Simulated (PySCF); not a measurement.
Choosing a molecule for a target property.

All species are isolated and taken at one optimised geometry, non-relativistic unless stated; the electronic structure was computed with PySCF and density fitting.

The conformers computed, where there is a choice (atom-mapped SMILES and torsion angles):
- `[CH2:1]=[CH:2]/[CH:3]=[P:4]\[c:5]1[cH:6][cH:7][cH:8][cH:9][c:10]1[CH3:11]`: C1–C2–C3–P4 180°, C3–P4–C5–C6 -83°
- `[SiH3:1][S:2]/[C:3]([SiH3:4])=[CH:5]\[S:6][SiH2:7][Cl:8]`: Si1–S2–C3–Si4 104°, C3–C5–S6–Si7 -51°, C5–S6–Si7–Cl8 -31°
- `[CH3:1][CH:2]([CH3:3])[O:4][Si@H:5]([CH3:6])[OH:7]`: C1–C2–O4–Si5 -140°, C2–O4–Si5–C6 -58°, H–O7–Si5–O4 -30°
- `[SiH3:1][SiH2:2][PH:3][SiH2:4][N:5]([SiH3:6])[SiH3:7]`: Si1–Si2–P3–Si4 65°, Si2–P3–Si4–N5 -166°, P3–Si4–N5–Si6 10°
- `[NH2:1][P:2]([C:3]([F:4])([F:5])[F:6])[C:7]([F:8])([F:9])[F:10]`: N1–P2–C3–F4 -45°, N1–P2–C7–F8 30°, H–N1–P2–C3 60°, H–N1–P2–C3 -158°
- `[CH:1]#[C:2][C:3]#[C:4][Si:5]([NH2:6])([NH2:7])[O:8][SiH3:9]`: C4–Si5–O8–Si9 33°, H–N6–Si5–C4 -74°, H–N6–Si5–C4 62°, H–N7–Si5–C4 55°, H–N7–Si5–C4 -169°
- `[Cl:1][c:2]1[cH:3][n:4][n:5][cH:6][c:7]1[CH:8]1[CH2:9][CH2:10]1`: C6–C7–C8–C9 -35°
- `[CH3:1][C:2]1=[C:3]([c:4]2[cH:5][cH:6][cH:7][cH:8][cH:9]2)[P:10]1[CH3:11]`: C2–C3–C4–C5 6°

**Question.** Wanted: HOMO–LUMO gap between 6.2 eV and 8.6 eV (PBE0/pcSseg-1) and smallest rotational constant below 0.7 GHz (GFN2-xTB), at GFN2-xTB geometries. Which candidate meets both?
A. `[SiH3][SiH2]P[SiH2]N([SiH3])[SiH3]`
B. `[SiH3]S/C([SiH3])=C\S[SiH2]Cl`
C. `CC(C)O[Si@H](C)O`
D. `NP(C(F)(F)F)C(F)(F)F`
E. `C=C/C=P\c1ccccc1C`

**Answer.** A. Computed values:
```csv
species,HOMO–LUMO gap,smallest rotational constant
C=C/C=P\c1ccccc1C,4.58 eV,0.625 GHz
[SiH3]S/C([SiH3])=C\S[SiH2]Cl,5.86 eV,0.467 GHz
[SiH3][SiH2]P[SiH2]N([SiH3])[SiH3],6.60 eV,0.346 GHz
NP(C(F)(F)F)C(F)(F)F,8.18 eV,0.808 GHz
CC(C)O[Si@H](C)O,9.05 eV,1.062 GHz
```

**Question.** Wanted: HOMO energy below -7.1 eV (PBE0/pcSseg-1) and dipole moment above 1.8 D (PBE0/pcSseg-1), at GFN2-xTB geometries. Which candidate meets both?
A. `C#CC#C[Si](N)(N)O[SiH3]`
B. `CC1=C(c2ccccc2)P1C`
C. `Clc1cnncc1C1CC1`
D. `NP(C(F)(F)F)C(F)(F)F`
E. `C=C/C=P\c1ccccc1C`
F. `[SiH3]S/C([SiH3])=C\S[SiH2]Cl`

**Answer.** D. Computed values:
| species | HOMO energy | dipole moment |
| --- | --- | --- |
| NP(C(F)(F)F)C(F)(F)F | -8.54 eV | 2.81 D |
| C#CC#C[Si](N)(N)O[SiH3] | -7.32 eV | 0.32 D |
| [SiH3]S/C([SiH3])=C\S[SiH2]Cl | -6.98 eV | 1.40 D |
| Clc1cnncc1C1CC1 | -6.82 eV | 4.23 D |
| C=C/C=P\c1ccccc1C | -6.60 eV | 1.63 D |
| CC1=C(c2ccccc2)P1C | -6.07 eV | 1.90 D |

Run times: 8 timed runs behind this (PBE0/pcSseg-1 NMR shielding; inputs of 12 to 22 atoms) took 26 s to 3.2 min of wall time each (median 68 s), on one thread of Arm Neoverse N1 (where recorded). Some hosts were shared, so the times are rough.
